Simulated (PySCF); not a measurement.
GeFCl2Br, SMILES [F][Ge]([Cl])([Cl])[Br]. Atoms are numbered in the order given.

```xyz
5

F     -0.6560    -1.9366     0.0000
Ge    -0.4065    -0.2271     0.0000
Cl    -1.3394     0.5535     1.7566
Cl    -1.3394     0.5535    -1.7566
Br     1.8415     0.1679     0.0000
```

Coordinates come from a B3LYP-D3(BJ)/def2-SVP optimisation.

The numbers are results of PBE/def2-TZVP (PySCF), not measurements.

ESP charges are fitted to the potential on shells at 1.4 to 2.0 van der Waals radii. Atomic charges (e):

```tsv
atom	ESP fit	meta-Löwdin	IAO	Löwdin
F1	-0.09	-0.45	-0.47	-0.09
Ge2	0.02	1.05	1.09	-0.44
Cl3	0.01	-0.22	-0.23	0.18
Cl4	0.01	-0.22	-0.23	0.18
Br5	0.05	-0.16	-0.16	0.17
```
